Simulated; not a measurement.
Charge is removed step by step from the 7s1/2 level of the curium ion Cm+, starting from [Rn] 5f7 7s2. Calculated with a radial shooting solver on a logarithmic mesh with Libxc functionals: Dirac Kohn-Sham, BLYP, spin-unpolarised, spherical densities, point nucleus; open shells fill j = l - 1/2 first.

removed (e)  E - E(0) (eV)  eigenvalue (eV)  E minus straight line (eV)
0                    0.000          -10.421                       0.000
0.1                  1.072          -11.027                      -0.280
0.2                  2.206          -11.639                      -0.500
0.3                  3.400          -12.256                      -0.658
0.4                  4.657          -12.878                      -0.754
0.5                  5.976          -13.506                      -0.787
0.6                  7.358          -14.139                      -0.758
0.7                  8.804          -14.776                      -0.665
0.8                 10.314          -15.419                      -0.508
0.9                 11.888          -16.066                      -0.286
1                   13.527          -16.718                       0.000

Removing the whole electron costs 13.527 eV by Delta-SCF, against 10.421 eV from minus the eigenvalue at the starting occupation. Slater's transition state (half an electron removed) gives 13.506 eV. Integrating minus the eigenvalue over the occupation (Janak's theorem) gives 13.527 eV. The mean slope of the eigenvalue, de/dn, is 6.30 eV per electron.

Timing: 11 timed runs behind this needed 0.18 to 0.22 s of wall time each (median 0.19 s), on one thread (processor not recorded).
